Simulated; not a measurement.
The numbers below are computed, except where a source is named.
Species: Ac+. Configuration: [Rn] 7s2.

Level of theory: Dirac Kohn-Sham, LDA (Slater exchange, Perdew-Wang correlation), spin-unpolarised, spherical densities, point nucleus; speed of light set to 1370.36 atomic units (10 times the physical value, a model run) (a radial shooting solver on a logarithmic mesh with Libxc functionals).

Energy parts (hartree):
total: -23732.5025
kinetic: 23758.3082
electron-nucleus: -56329.5885
Hartree: 9241.4436
exchange-correlation: -402.6658

Orbitals (lengths in bohr, moments of r in powers of bohr; <r^-3> diverges for s and p1/2; r(90%) holds 90 % of the orbital's charge):
| orbital | occ. | eigenvalue (hartree) | <r^4> | <r^2> | <r^-3> | r(90%) | small-component weight |
|---|---|---|---|---|---|---|---|
| 1s1/2 | 2 | -3447.140 | 3.739e-07 | 0.0003852 | - | 0.0302 | 1.04e-03 |
| 2s1/2 | 2 | -593.9010 | 0.00005879 | 0.005930 | - | 0.109 | 2.33e-04 |
| 2p1/2 | 2 | -573.9941 | 0.00003647 | 0.004354 | - | 0.0967 | 2.35e-04 |
| 2p3/2 | 4 | -573.1105 | 0.00003664 | 0.004366 | 25400 | 0.0969 | 2.34e-04 |
| 3s1/2 | 2 | -147.8567 | 0.001916 | 0.03597 | - | 0.259 | 8.05e-05 |
| 3p1/2 | 2 | -138.1727 | 0.001668 | 0.03286 | - | 0.251 | 8.01e-05 |
| 3p3/2 | 4 | -137.9748 | 0.001673 | 0.03292 | 5705 | 0.251 | 8.00e-05 |
| 3d3/2 | 4 | -119.8505 | 0.001077 | 0.02499 | 1034 | 0.226 | 7.93e-05 |
| 3d5/2 | 6 | -119.7959 | 0.001078 | 0.02501 | 1031 | 0.226 | 7.92e-05 |
| 4s1/2 | 2 | -36.50543 | 0.03837 | 0.1643 | - | 0.544 | 2.83e-05 |
| 4p1/2 | 2 | -32.10161 | 0.03983 | 0.1656 | - | 0.551 | 2.74e-05 |
| 4p3/2 | 4 | -32.05164 | 0.03996 | 0.1658 | 1443 | 0.551 | 2.73e-05 |
| 4d3/2 | 4 | -23.85617 | 0.04264 | 0.1665 | 238.2 | 0.562 | 2.54e-05 |
| 4d5/2 | 6 | -23.84369 | 0.04268 | 0.1666 | 237.6 | 0.563 | 2.54e-05 |
| 4f5/2 | 6 | -12.55069 | 0.04733 | 0.1623 | 59.31 | 0.577 | 2.22e-05 |
| 4f7/2 | 8 | -12.54722 | 0.04735 | 0.1623 | 59.28 | 0.578 | 2.22e-05 |
| 5s1/2 | 2 | -8.00806 | 0.7227 | 0.7174 | - | 1.13 | 8.68e-06 |
| 5p1/2 | 2 | -6.35711 | 0.8976 | 0.7919 | - | 1.20 | 7.88e-06 |
| 5p3/2 | 4 | -6.34575 | 0.9006 | 0.7932 | 328.2 | 1.20 | 7.87e-06 |
| 5d3/2 | 4 | -3.50196 | 1.599 | 1.027 | 43.72 | 1.39 | 6.13e-06 |
| 5d5/2 | 6 | -3.49969 | 1.601 | 1.028 | 43.61 | 1.39 | 6.13e-06 |
| 6s1/2 | 2 | -1.47109 | 17.96 | 3.545 | - | 2.53 | 2.02e-06 |
| 6p1/2 | 2 | -1.01217 | 29.80 | 4.499 | - | 2.87 | 1.60e-06 |
| 6p3/2 | 4 | -1.01028 | 29.91 | 4.508 | 54.47 | 2.88 | 1.60e-06 |
| 7s1/2 | 2 | -0.31732 | 584.5 | 20.28 | - | 6.06 | 3.69e-07 |

The highest occupied level is 7s1/2 at -8.635 eV. The density falls to 0.001 e/bohr^3 at r = 5.37 bohr.

Time and hardware: the calculation behind this took 0.22 s on one thread (processor not recorded).
